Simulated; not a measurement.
The numbers below are computed, except where a source is named.
Species: Mn16+. Configuration: [He] 2s2 2p5.

Code: a radial shooting solver on a logarithmic mesh with Libxc functionals. Model: scalar-relativistic Kohn-Sham, r2SCAN, spin-unpolarised, spherical densities, finite nucleus; meta-GGA in the generalised Kohn-Sham scheme; Fermi nuclear charge, rms radius 3.7057 fm.

Energy parts (eV):
| part | energy |
|---|---|
| total | -27546.449 |
| kinetic | 27896.845 |
| electron-nucleus | -59703.399 |
| Hartree | 5234.481 |
| exchange-correlation | -974.375 |

Orbitals (lengths in bohr, moments of r in powers of bohr; <r^-3> diverges for s and p1/2):
orbital  occ.  eigenvalue (eV)  <r^-3>  <1/r>
1s          2        -7064.438       -  24.95
2s          2        -1296.704       -  5.491
2p          5        -1190.035   451.0  5.375
3s          0        -482.3291       -  2.150
3p          0        -450.8019   103.8  2.092
3d          0        -411.4632   15.18  1.990

The highest occupied level is 2p at -1190.0 eV. For comparison, the ionisation energy in NIST's Atomic Spectra Database is 1224 eV (semi-empirical). In exact Kohn-Sham theory the highest level is minus the ionisation energy, but local and semilocal functionals leave it too shallow, through self-interaction and a potential that decays too fast; potentials with the right tail come closer. The density falls to 0.001 e/bohr^3 at r = 0.89 bohr. Summed over all electrons, <r^2> = 0.5240 bohr^2, which gives a Langevin (diamagnetic) susceptibility term of -0.415 x 10^-6 cm^3/mol.

Beside tabulated values, note that spin-unpolarised runs miss the spin-polarisation part of the exchange energy of open shells.

Timing: the calculation behind this needed 0.04 s on one thread (processor not recorded).
